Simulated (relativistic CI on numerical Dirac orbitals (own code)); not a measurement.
## Line list: Electric-dipole lines, No XXX

Computed by Dirac-Coulomb-Breit CI, separate exchange-only KLI orbitals for each configuration, QED by a radiative potential, unscaled Slater integrals (own radial code, finite nucleus).

Configurations in the expansion (outside the closed core [Kr] 4d10 4f14): 5s2 5p6 5d5, 5s2 5p6 5d4 5f, 5s2 5p5 5d6, 5s2 5p6 5d4 6s, 5s2 5p6 5d4 5g, 5s 5p6 5d6, 5s2 5p5 5d5 5f, 5s2 5p6 5d4 6p, 5s2 5p6 5d3 5f 6s, 5s2 5p5 5d5 5g, 5s 5p6 5d5 5f, 5s2 5p6 5d3 6s 6p, 5s2 5p6 5d4 6d, 5s2 5p6 5d4 7s, 5s2 5p6 5d3 6s2, 5s2 5p6 5d2 5f 6s2, 5s2 5p6 5d2 5g 6s2, 5s2 5p5 5d3 5f 6s2, 5p6 5d7, 5p5 5d8, 5p5 5d7 5f. Double excitations out of closed p, d and f shells are left out; levels of such configurations are missing from the list, as are those of other unlisted configurations, and high levels can miss mixing partners. These lack a partner that the ground configuration has and come out too high: 5s2 5p5 5d5 5g.

```csv
λ vac (Å),Lower,Upper,A (s⁻¹),E lower (eV),E upper (eV)
57.788,5s2 5p6 5d5 6S_5/2 [2],5s2 5p6 5d4 5f 4D°_7/2 [370],4.22e+11,16.999,231.549
58.133,5s2 5p6 5d5 2H_11/2 [4],5s2 5p6 5d4 5f 4H°_11/2 [398],9.08e+11,20.975,234.250
58.154,5s2 5p6 5d5 2D_5/2 [1],5s2 5p6 5d4 5f 4D°_7/2 [243],4.06e+11,0.000,213.199
58.231,5s2 5p6 5d5 4D_3/2 [5],5s2 5p6 5d4 5f 2D°_5/2 [397],1.01e+12,20.979,233.896
58.244,5s2 5p6 5d5 4G_7/2 [3],5s2 5p6 5d4 5f 2G°_9/2 [390],2.17e+12,20.394,233.263
58.259,5s2 5p6 5d5 2H_11/2 [4],5s2 5p6 5d4 5f 2I°_13/2 [396],2.62e+11,20.975,233.791
58.286,5s2 5p6 5d5 2D_5/2 [1],5s2 5p6 5d4 5f 2F°_7/2 [241],1.67e+12,0.000,212.718
58.369,5s2 5p6 5d5 2H_11/2 [4],5s2 5p6 5d4 5f 2I°_13/2 [391],5.16e+12,20.975,233.390
58.442,5s2 5p6 5d5 6S_5/2 [2],5s2 5p6 5d4 5f 4D°_7/2 [349],2.16e+12,16.999,229.148
58.508,5s2 5p6 5d5 2G_9/2 [6],5s2 5p6 5d4 5f 4H°_11/2 [398],4.14e+12,22.342,234.250
58.554,5s2 5p6 5d5 4D_3/2 [5],5s2 5p6 5d4 5f 2P°_3/2 [383],1.02e+12,20.979,232.723
58.595,5s2 5p6 5d5 2D_5/2 [1],5s2 5p6 5d4 5f 2D°_5/2 [231],3.74e+12,0.000,211.596
58.609,5s2 5p6 5d5 6S_5/2 [2],5s2 5p6 5d4 5f 6P°_3/2 [341],3.29e+12,16.999,228.542
58.619,5s2 5p6 5d5 4G_7/2 [3],5s2 5p6 5d4 5f 2G°_7/2 [374],5.22e+11,20.394,231.902
58.678,5s2 5p6 5d5 2D_5/2 [1],5s2 5p5 5d6 2D°_5/2 [227],1.53e+12,0.000,211.296
58.717,5s2 5p6 5d5 4G_7/2 [3],5s2 5p6 5d4 5f 4D°_7/2 [370],2.37e+12,20.394,231.549
58.782,5s2 5p6 5d5 2G_9/2 [6],5s2 5p6 5d4 5f 2G°_9/2 [390],2.53e+12,22.342,233.263
58.794,5s2 5p6 5d5 2D_5/2 [1],5s2 5p6 5d4 5f 4H°_7/2 [222],4.62e+11,0.000,210.881
58.873,5s2 5p6 5d5 4D_3/2 [5],5s2 5p6 5d4 5f 4F°_5/2 [371],8.78e+11,20.979,231.575
58.912,5s2 5p6 5d5 2D_5/2 [1],5s2 5p6 5d4 5f 2D°_3/2 [216],4.28e+12,0.000,210.457
58.919,5s2 5p6 5d5 2D_5/2 [7],5s2 5p6 5d4 5f 2D°_5/2 [397],2.57e+12,23.463,233.896
58.929,5s2 5p6 5d5 6S_5/2 [2],5s2 5p6 5d4 5f 6P°_5/2 [328],3.08e+12,16.999,227.397
58.943,5s2 5p6 5d5 2H_11/2 [4],5s2 5p6 5d4 5f 4G°_11/2 [366],3.08e+11,20.975,231.321
58.944,5s2 5p6 5d5 4D_3/2 [5],5s2 5p6 5d4 5f 2P°_1/2 [367],2.10e+12,20.979,231.322
58.997,5s2 5p6 5d5 2D_5/2 [1],5s2 5p6 5d4 5f 4D°_7/2 [214],1.90e+12,0.000,210.154
59.047,5s2 5p6 5d5 4G_7/2 [3],5s2 5p6 5d4 5f 2D°_5/2 [359],1.51e+12,20.394,230.369
59.108,5s2 5p6 5d5 4G_7/2 [3],5s2 5p6 5d4 5f 2F°_5/2 [356],1.06e+12,20.394,230.153
59.212,5s2 5p6 5d5 4D_3/2 [5],5s2 5p6 5d4 5f 2D°_5/2 [359],2.09e+12,20.979,230.369
59.249,5s2 5p6 5d5 2D_5/2 [7],5s2 5p6 5d4 5f 2P°_3/2 [383],1.90e+12,23.463,232.723
59.264,5s2 5p6 5d5 2G_9/2 [6],5s2 5p6 5d4 5f 4D°_7/2 [370],1.41e+12,22.342,231.549
59.360,5s2 5p6 5d5 4G_7/2 [3],5s2 5p6 5d4 5f 4F°_9/2 [350],2.35e+12,20.394,229.261
59.363,5s2 5p6 5d5 6S_5/2 [2],5s2 5p6 5d4 5f 2F°_5/2 [318],5.84e+11,16.999,225.858
59.396,5s2 5p6 5d5 2H_11/2 [4],5s2 5p6 5d4 5f 2H°_11/2 [353],3.58e+12,20.975,229.717
59.482,5s2 5p6 5d5 2D_5/2 [7],5s2 5p6 5d4 5f 2G°_7/2 [374],6.38e+11,23.463,231.902
59.526,5s2 5p6 5d5 2H_11/2 [4],5s2 5p6 5d4 5f 4F°_9/2 [350],1.08e+12,20.975,229.261
59.615,5s2 5p6 5d5 2F_7/2 [9],5s2 5p6 5d4 5f 2F°_7/2 [381],6.80e+11,24.631,232.607
59.657,5s2 5p6 5d5 2F_7/2 [9],5s2 5p6 5d4 5f 2F°_7/2 [379],8.19e+11,24.631,232.459
59.788,5s2 5p6 5d5 2G_9/2 [6],5s2 5p6 5d4 5f 2H°_11/2 [353],6.19e+11,22.342,229.717
59.817,5s2 5p6 5d5 2F_7/2 [9],5s2 5p6 5d4 5f 2G°_7/2 [374],6.80e+11,24.631,231.902
59.919,5s2 5p6 5d5 2G_9/2 [6],5s2 5p6 5d4 5f 4F°_9/2 [350],5.87e+11,22.342,229.261
59.952,5s2 5p6 5d5 2G_9/2 [6],5s2 5p6 5d4 5f 4D°_7/2 [349],7.51e+11,22.342,229.148
65.159,5s2 5p6 5d5 2H_11/2 [4],5s2 5p6 5d4 5f 2G°_9/2 [225],3.23e+11,20.975,211.255
67.693,5s2 5p6 5d5 4G_11/2 [13],5s2 5p6 5d4 5f 2H°_11/2 [303],3.93e+11,40.001,223.156
68.318,5s2 5p6 5d5 2I_13/2 [15],5s2 5p6 5d4 5f 2H°_11/2 [303],6.64e+11,41.674,223.156
71.484,5s2 5p6 5d5 2H_11/2 [4],5s2 5p6 5d4 5f 2K°_13/2 [123],1.62e+11,20.975,194.419
```

Terms are leading LS components. Brackets give the number of a level in order of energy, since labels repeat. The list gives strong lines, with weight on those to low levels, without lines whose two gauges differ by over a factor of 2.5, among the lowest 400 of 10734 levels, so that lines to higher ones, which can be the strongest, are missing. Levels whose partners in the same complex of configurations lie outside the list can be far off, and so can their lines. Rates are taken at the computed energies, electric ones in the length gauge.

At this charge energies of transitions that change n are usually good to better than 1 %, and those within a shell (Δn = 0) to a few per cent. Terms inside the open d or f shell come out 10 to 20 % too wide with unscaled integrals.

LS names give the leading component of a level, which can be under half, so a name can repeat, a term be missing and a line seem to break the LS rules.

The calculation behind this took 21 s on one thread of Arm Neoverse V1. The host was shared, so the time is rough.
